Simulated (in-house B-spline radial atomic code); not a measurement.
The seaborgium ion Sg⁵⁺: [Rn] 5f14 6d1

Method: Dirac-Kohn-Sham AM05, spherical fractional occupations, Fermi nucleus of rms radius 5.96664 fm. Calculated with a radial B-spline atomic code at the basis-set limit.

Effective charges: Z_r = [3n² - l(l+1)]/(2<r>) from the radius, Z_e = n√(-2ε) from the energy, and Slater's rules. Values are occupation-weighted means over j. An effective charge above Z reflects the relativistic contraction of the inner shells.

| shell | electrons | ε (eV) | <r> (bohr) | Z_r | Z_e | Slater |
| --- | --- | --- | --- | --- | --- | --- |
| 1s | 2 | -165060 | 0.01089 | 137.79 | 110.14 | 105.70 |
| 2s | 2 | -32707 | 0.04473 | 134.15 | 98.06 | 101.85 |
| 2p | 6 | -26474 | 0.04347 | 115.03 | 88.22 | 101.85 |
| 3s | 2 | -8657.7 | 0.1176 | 114.75 | 75.68 | 94.75 |
| 3p | 6 | -6947.3 | 0.124 | 100.84 | 67.79 | 94.75 |
| 3d | 10 | -5408.5 | 0.1159 | 90.57 | 59.81 | 84.85 |
| 4s | 2 | -2426.1 | 0.2529 | 94.89 | 53.41 | 78.25 |
| 4p | 6 | -1860.9 | 0.2763 | 83.25 | 46.78 | 78.25 |
| 4d | 10 | -1297.3 | 0.2889 | 72.68 | 39.06 | 66.85 |
| 4f | 14 | -807.48 | 0.2769 | 65.02 | 30.82 | 55.45 |
| 5s | 2 | -629.5 | 0.5064 | 74.05 | 34.01 | 48.35 |
| 5p | 6 | -441.25 | 0.5738 | 63.61 | 28.47 | 48.35 |
| 5d | 10 | -246.54 | 0.6631 | 52.03 | 21.28 | 34.85 |
| 6s | 2 | -144.28 | 1.077 | 50.14 | 19.54 | 16.35 |
| 6p | 6 | -96.653 | 1.316 | 40.27 | 15.99 | 16.35 |
| 5f | 14 | -83.642 | 0.8577 | 36.73 | 12.40 | 23.45 |
| 6d | 1 | -51.872 | 1.805 | 28.26 | 11.72 | 6.00 |

The least bound orbital is 6d5/2 at -50.91 eV, and it is also the most diffuse (<r> = 1.836 bohr).

Spin-orbit splittings of the orbital energies (j = l + 1/2 above j = l - 1/2 when positive): 2p 7961 eV, 3p 1900 eV, 3d 346.7 eV, 4p 529.4 eV, 4d 90.27 eV, 4f 25.91 eV, 5p 145 eV, 5d 21.06 eV, 6p 26.39 eV, 5f 3.749 eV, 6d 2.411 eV.

For the 1s electron the small component carries 17.9 % of the norm, the zero-frequency Breit interaction raises the level by 852.2 eV, self-energy by 643.5 eV, and vacuum polarisation lowers it by 202.9 eV.

Timing: the run behind this needed 2.7 s of wall time on one thread (processor not recorded).
